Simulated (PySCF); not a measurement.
CBr₃, charge +1, singlet, geometry from GFN2-xTB (a state made from the parent by changing its charge). Base run: DF-M062X/def2-SVP in PySCF.

The PySCF input:
```python
from pyscf import gto, scf, dft

mol = gto.M(
    atom='''
Br   -0.89420503    1.58532861    0.04894498
C     0.00008981   -0.00042773    0.01522418
Br   -0.92646503   -1.56696295   -0.03942971
Br    1.82065466   -0.01829233   -0.01212513
''',
    basis='def2-svp',
    charge=1,
    verbose=4,
)

mf = dft.RKS(mol)
mf.xc = 'm062x'
mf = mf.density_fit(auxbasis='def2-universal-jkfit')
mf.kernel()
```

Variants of this job, named by their change:

```
change                                                           ΔE vs base (eV)  <S^2>  SCF cycles
---------------------------------------------------------------  ---------------  -----  ----------
base                                                                        0.00  0.000           9
charge = 1; multiplicity = 5                                                8.50  6.010          46
charge = 0; multiplicity = 2; reference = restricted open-shell            -7.88  0.750          10
reference = unrestricted                                                    0.00  0.000           9
charge = 2; multiplicity = 4                                               19.62  3.763          41
charge = 0; multiplicity = 2                                               -7.93  0.756          11
charge = 1; multiplicity = 3                                                2.84  2.009          11
charge = 3; multiplicity = 1                                               40.25  0.000          10
charge = 1; multiplicity = 5; reference = restricted open-shell             8.61  6.000          34
charge = 2; multiplicity = 2                                               16.74  0.754          12
```

Open shells are given as the SCF converged; they aren't shown to be the lowest states, and a large step between rows can be another state.

All states are at the same geometry, so the differences are vertical. Another spin state of an ion may lie lower. Anions depend strongly on diffuse functions, and one that lies above the neutral species isn't bound at this level. A row whose <S^2> is well above S(S+1) is a mixture of spin states.
